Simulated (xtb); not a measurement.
xtb input (GFN2-xTB):

```bash
xtb mol.xyz --gfn 2 --ohess tight --chrg 1 --uhf 1
```
mol.xyz:
```
5

Zn    -0.00147292     0.20145874     0.00310347
O      1.24524954    -0.14250548    -1.08992773
H      1.79864884     0.50569894    -1.49572582
O     -1.24558095    -0.53334461     1.02535456
H     -1.82205517    -0.06975532     1.55762331
```

Output:

```
-----------------------------------------------------------
     |                   =====================                   |
     |                           x T B                           |
     |                   =====================                   |
     |                         S. Grimme                         |
     |          Mulliken Center for Theoretical Chemistry        |
     |                    University of Bonn                     |
      -----------------------------------------------------------

   xtb is free software: you can redistribute it and/or modify it under
   the terms of the GNU Lesser General Public License as published by
   the Free Software Foundation, either version 3 of the License, or
   (at your option) any later version.

   xtb is distributed in the hope that it will be useful,
   but WITHOUT ANY WARRANTY; without even the implied warranty of
   MERCHANTABILITY or FITNESS FOR A PARTICULAR PURPOSE.  See the
   GNU Lesser General Public License for more details.

   Cite this work as:
   * C. Bannwarth, E. Caldeweyher, S. Ehlert, A. Hansen, P. Pracht,
     J. Seibert, S. Spicher, S. Grimme, WIREs Comput. Mol. Sci., 2020, 11,
     e01493. DOI: 10.1002/wcms.1493

   for GFN2-xTB:
   * C. Bannwarth, S. Ehlert and S. Grimme., J. Chem. Theory Comput., 2019,
     15, 1652-1671. DOI: 10.1021/acs.jctc.8b01176
   for GFN1-xTB:
   * S. Grimme, C. Bannwarth, P. Shushkov, J. Chem. Theory Comput., 2017,
     13, 1989-2009. DOI: 10.1021/acs.jctc.7b00118
   for GFN0-xTB:
   * P. Pracht, E. Caldeweyher, S. Ehlert, S. Grimme, ChemRxiv, 2019, preprint.
     DOI: 10.26434/chemrxiv.8326202.v1
   for GFN-FF:
   * S. Spicher and S. Grimme, Angew. Chem. Int. Ed., 2020, 59, 15665-15673.
     DOI: 10.1002/anie.202004239

   for ALPB and GBSA implicit solvation:
   * S. Ehlert, M. Stahn, S. Spicher, S. Grimme, J. Chem. Theory Comput.,
     2021, 17, 4250-4261. DOI: 10.1021/acs.jctc.1c00471

   for ddCOSMO and CPCM-X implicit solvation:
   * M. Stahn, S. Ehlert, S. Grimme, J. Phys. Chem. A,
     2023, XX, XXXX-XXXX. DOI: 10.1021/acs.jpca.3c04382

   for DFT-D4:
   * E. Caldeweyher, C. Bannwarth and S. Grimme, J. Chem. Phys., 2017,
     147, 034112. DOI: 10.1063/1.4993215
   * E. Caldeweyher, S. Ehlert, A. Hansen, H. Neugebauer, S. Spicher,
     C. Bannwarth and S. Grimme, J. Chem. Phys., 2019, 150, 154122.
     DOI: 10.1063/1.5090222
   * E. Caldeweyher, J.-M. Mewes, S. Ehlert and S. Grimme, Phys. Chem. Chem. Phys.
     2020, 22, 8499-8512. DOI: 10.1039/D0CP00502A

   for sTDA-xTB:
   * S. Grimme and C. Bannwarth, J. Chem. Phys., 2016, 145, 054103.
     DOI: 10.1063/1.4959605

   in the mass-spec context:
   * V. Asgeirsson, C. Bauer and S. Grimme, Chem. Sci., 2017, 8, 4879.
[...]
  q+dip:        6.084       2.258      -8.028     -12.251      -1.918       1.944
   full:        5.643       2.025      -7.640     -10.743      -1.797       1.997

           -------------------------------------------------
          |                Geometry Summary                 |
           -------------------------------------------------

      molecular mass/u    :       99.3924739
   center of mass at/Å    :       -0.0088232       0.0696153       0.0098413
  moments of inertia/u·Å² :        0.6437649E+01   0.9834370E+02   0.1047813E+03
rotational constants/cm⁻¹ :        0.2618601E+01   0.1714155E+00   0.1608839E+00

 * 4 selected distances

     #   Z          #   Z                                           value/Å
     1  30 Zn       2   8 O                                       1.7257303 (max)
     2   8 O        3   1 H                                       0.9767633 (min)
     1  30 Zn       4   8 O                                       1.7256531
     4   8 O        5   1 H                                       0.9768124

 * 2 distinct bonds (by element types)

   Z      Z             #   av. dist./Å        max./Å        min./Å
   1 H    8 O           2     0.9767878     0.9768124     0.9767633
   8 O   30 Zn          2     1.7256917     1.7257303     1.7256531

           -------------------------------------------------
          |               Frequency Printout                |
           -------------------------------------------------
 projected vibrational frequencies (cm⁻¹)
eigval :       -0.00    -0.00    -0.00     0.00     0.00     0.00
eigval :       96.39   212.59   406.96   431.20   457.17   571.12
eigval :      620.28  3316.51  3347.41
 reduced masses (amu)
   1: 19.74   2: 22.36   3: 39.77   4: 47.47   5: 44.50   6: 31.77   7: 29.06   8:  2.37
   9: 17.79  10:  2.93  11: 31.21  12:  2.93  13:  2.48  14:  1.91  15:  1.89
 IR intensities (km·mol⁻¹)
   1:  5.33   2:  8.32   3: 41.25   4: 11.31   5:  9.67   6:  4.91   7:  3.65   8:488.03
   9: 14.88  10:  0.08  11: 18.78  12:152.12  13:395.07  14:******  15: 57.55
 Raman intensities (Ä⁴*amu⁻¹)
   1:  0.00   2:  0.00   3:  0.00   4:  0.00   5:  0.00   6:  0.00   7:  0.00   8:  0.00
   9:  0.00  10:  0.00  11:  0.00  12:  0.00  13:  0.00  14:  0.00  15:  0.00
 output can be read by thermo (or use thermo option).
 writing <g98.out> molden fake output.
 recommended (thermochemical) frequency scaling factor: 1.0
           -------------------------------------------------
          |             Thermodynamic Functions             |
           -------------------------------------------------

c2v symmetry found (for desy threshold:  0.10E+00) used in thermo

          ...................................................
          :                      SETUP                      :
          :.................................................:
          :  # frequencies                           9      :
          :  # imaginary freq.                       0      :
          :  linear?                             false      :
          :  only rotor calc.                    false      :
          :  symmetry                              c2v      :
Note: The following floating-point exceptions are signalling: IEEE_UNDERFLOW_FLAG IEEE_DENORMAL
normal termination of xtb
          :  rotational number                       2      :
          :  scaling factor                  1.0000000      :
          :  rotor cutoff                   50.0000000 cm⁻¹ :
          :  imag. cutoff                  -20.0000000 cm⁻¹ :
          :.................................................:

    mode    ω/cm⁻¹     T·S(HO)/kcal·mol⁻¹    T·S(FR)/kcal·mol⁻¹   T·S(vib)
   ------------------------------------------------------------------------
       1     96.39    -1.05126 ( 93.25%)    -0.86135 (  6.75%)    -1.03844
       2    212.59    -0.60266 ( 99.69%)    -0.62745 (  0.31%)    -0.60273
   ------------------------------------------------------------------------

   temp. (K)  partition function   enthalpy   heat capacity  entropy
                                   cal/mol     cal/K/mol   cal/K/mol   J/K/mol
 298.15  VIB   7.04                 1536.916      9.992      8.990
         ROT  0.984E+04              888.752      2.981     21.252
         INT  0.692E+05             2425.668     12.973     30.242
         TR   0.959E+27             1481.254      4.968     39.682
         TOT                        3906.9221    17.9407    69.9234   292.5594

       T/K    H(0)-H(T)+PV         H(T)/Eh          T*S/Eh         G(T)/Eh
   ------------------------------------------------------------------------
    298.15    0.622608E-02    0.277767E-01    0.332229E-01   -0.544614E-02
   ------------------------------------------------------------------------

         :::::::::::::::::::::::::::::::::::::::::::::::::::::
         ::                  THERMODYNAMIC                  ::
         :::::::::::::::::::::::::::::::::::::::::::::::::::::
         :: total free energy          -9.087538746570 Eh   ::
         ::.................................................::
         :: total energy               -9.082092610207 Eh   ::
         :: zero point energy           0.021550639918 Eh   ::
         :: G(RRHO) w/o ZPVE           -0.026996776281 Eh   ::
         :: G(RRHO) contrib.           -0.005446136363 Eh   ::
         :::::::::::::::::::::::::::::::::::::::::::::::::::::

optimized geometry written to: xtbopt.xyz

           -------------------------------------------------
          | TOTAL ENERGY               -9.082092610207 Eh   |
          | TOTAL ENTHALPY             -9.054315893555 Eh   |
          | TOTAL FREE ENERGY          -9.087538746570 Eh   |
          | GRADIENT NORM               0.000251673206 Eh/α |
          | HOMO-LUMO GAP               4.349617942200 eV   |
           -------------------------------------------------

------------------------------------------------------------------------
------------------------------------------------------------------------
 total:
 SCF:
 ANC optimizer:
 analytical hessian:
```
